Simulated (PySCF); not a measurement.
Al(H)2(OH)(SH2) (AlH5OS), SMILES S.[OH][AlH2] (of its parts, which are bonded in the computed structure), neutral, multiplicity 1.

Geometry optimised at PBE-D3(BJ)/def2-TZVP.

Level of theory: PySCF with ωB97X/def2-TZVPD.

The molecule is in vacuum.

Computed frontier levels, gap, dipole moment and polarisability:
```yaml
highest_occupied_level: -10.20 eV
lowest_empty_level: 1.02 eV
orbital_gap: 11.23 eV
dipole_moment: 3.15 D
quadrupole, principal values (traceless, Buckingham form, about the centre of nuclear charge): -6.91, -2.94, 9.85 D·Å
mean_static_polarisability: 58.2 bohr³ (8.62 Å³)
polarisability_principal_values: 54.6, 54.9, 65.0 bohr³
```
